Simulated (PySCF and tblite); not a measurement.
Results of a calculation; reference values are marked as such.
Stationary points of [Pt(C2H4)Cl3]- (charge -1) at B3LYP-D3(BJ)/def2-SVP, in Å:

Structure A

```
 1 Pt   -1.046    0.002   -0.007
 2 C     1.060   -0.493    0.492
 3 C     1.069    0.489   -0.478
 4 H     1.180   -0.250    1.550
 5 H     1.185   -1.546    0.236
 6 H     1.202    0.246   -1.534
 7 H     1.193    1.543   -0.220
 8 Cl   -1.213    1.762   -1.629
 9 Cl   -3.391    0.004   -0.024
10 Cl   -1.239   -1.757    1.614
```

Structure B

```
 1 Pt   -1.050    0.002   -0.009
 2 C     0.961   -0.007    0.707
 3 C     0.970    0.006   -0.699
 4 H     1.123    0.921    1.262
 5 H     1.121   -0.945    1.245
 6 H     1.137   -0.923   -1.252
 7 H     1.139    0.943   -1.235
 8 Cl   -0.991    2.371    0.013
 9 Cl   -3.405    0.004   -0.025
10 Cl   -0.996   -2.368   -0.029
```

Level: PBE/pcSseg-1 (def2-TZVP on Pt) + D3(BJ) on B3LYP-D3(BJ)/def2-SVP stationary points, with GFN2-xTB thermal terms.

Task: Which structure is a saddle point, and along which motion?

Result: A: one imaginary mode (50i cm⁻¹ at GFN2-xTB, mostly on C2, C3, H7), along the rotation of the η² ligand (C2, C3) about its axis to Pt1.

Task: Give their symmetry and energies above the lowest.

Result: A C2v, 17.1 kcal/mol; B C2v, 0.0 kcal/mol.

Atoms heavier than Kr carry effective core potentials. The ion is treated without a counter-ion. Spin–orbit effects of heavy atoms on shieldings are missing.

Timing: the run behind this (10 atoms in its input) took 4.8 min (wall time) on one thread of Arm Neoverse N1, with a peak memory of 0.71 GiB. The host was shared with other jobs, which can slow a run.
